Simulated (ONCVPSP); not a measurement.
## Configuration tests for boron (B) (ONCV)

* Element: boron (B)
* Generator: ONCVPSP 4.0.1
* Type: optimised norm-conserving Vanderbilt (ONCV)
* Functional: PBE
* Relativity: scalar-relativistic
* Frozen core: [He]
* Valence charge: 3
* Reference configuration: 2s1 (charge +2)
* Partial waves: 2s: rc 1.05 bohr, ncon 4, nbas 9, qcut 6.6 1/bohr, 2 projectors, debl 3 Ha; p scattering state at 0.39 Ha: rc 0.80 bohr, ncon 4, nbas 8, qcut 9.2 1/bohr, 2 projectors, debl 1.8 Ha; d scattering state at 0.3 Ha: rc 0.85 bohr, ncon 3, nbas 6, qcut 10.9 1/bohr, 2 projectors, debl 2.9 Ha
* Local potential: polynomial inside 0.70 bohr (lpopt 5, dvloc0 0 Ha)
* Core correction: Teter function, fcfact 3, rcfact 1.05

Energies are relative to the spin-unpolarised reference configuration 2s1; without spin polarisation the order of configurations can differ from experiment. Not all tests gave a result: 1 of 4 tests not solved or not reliable.

```json
{"valence configuration": "2s2 2p1", "charge": "0", "ΔE all-electron (eV)": "-33.642", "error AE − PS (meV)": "+108"}
{"valence configuration": "2s2", "charge": "+1", "ΔE all-electron (eV)": "-25.422", "error AE − PS (meV)": "+35"}
{"valence configuration": "2s2 2p0.5", "charge": "+0.5", "ΔE all-electron (eV)": "-30.754", "error AE − PS (meV)": "+79"}
```

Levels in the configuration 2s2:

```csv
level,all-electron (eV),pseudo (eV)
2s,-19.511,-19.554
```

Run time: the ONCVPSP run behind this took 4.4 s on one thread (processor not recorded).
